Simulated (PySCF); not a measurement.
Field gradients from PBE0/pcSseg-1 densities (PySCF, non-relativistic) at GFN2-xTB geometries, isolated species, one conformer each; χzz is the principal value of largest magnitude, with Q(14N) = 0.02044 b. GFN2-xTB bond lengths can be off by several hundredths of an ångström, more for odd bonds, and the gradients follow them. With so small a basis the couplings can be 20 % off.

Q: These 14N couplings (χzz in MHz, η) are listed in rising order: (-6.242, 0.04); (-5.686, 0.11); (-5.370, 0.45); (-4.656, 0.04); (3.764, 0.50). Assign them to: the tertiary amine nitrogen of `CC(C)=PCN(C)C`; the nitrile nitrogen of `N#CCP=C=C(F)C(F)(F)F`; the nitrogen bonded to C and P of `CN=[P@@]1(C)CC[C@@H]1C`; N4 (silicon-bound nitrogen) in `[CH3:1][N:2]1[SiH2:3][NH:4][C@H:5]([SiH3:6])[SiH2:7]1`; the nitrogen bonded to 2 C and P of `C=CCP(C)N(C)C`.

A: -6.242 MHz, η 0.04: the tertiary amine nitrogen of `CC(C)=PCN(C)C`; -5.686 MHz, η 0.11: the nitrogen bonded to 2 C and P of `C=CCP(C)N(C)C`; -5.370 MHz, η 0.45: N4 (silicon-bound nitrogen) in `[CH3:1][N:2]1[SiH2:3][NH:4][C@H:5]([SiH3:6])[SiH2:7]1`; -4.656 MHz, η 0.04: the nitrile nitrogen of `N#CCP=C=C(F)C(F)(F)F`; 3.764 MHz, η 0.50: the nitrogen bonded to C and P of `CN=[P@@]1(C)CC[C@@H]1C`.

All sites together:

```tsv
nucleus	site	Vzz (au)	η	χzz (MHz)
14N	the tertiary amine nitrogen of CC(C)=PCN(C)C	-1.300	0.04	-6.242
14N	the nitrile nitrogen of N#CCP=C=C(F)C(F)(F)F	-0.969	0.04	-4.656
14N	the nitrogen bonded to C and P of CN=[P@@]1(C)CC[C@@H]1C	0.784	0.50	3.764
14N	N4 (silicon-bound nitrogen) in [CH3:1][N:2]1[SiH2:3][NH:4][C@H:5]([SiH3:6])[SiH2:7]1	-1.118	0.45	-5.370
14N	the nitrogen bonded to 2 C and P of C=CCP(C)N(C)C	-1.184	0.11	-5.686
```

Run times: 5 timed runs behind this (PBE0/pcSseg-1 NMR shielding; inputs of 13 to 22 atoms) took 28 s to 3.4 min of wall time each (median 42 s), on one thread of Arm Neoverse V2 or Intel Xeon at 2.5 GHz (where recorded). Some hosts were shared, so the times are rough.
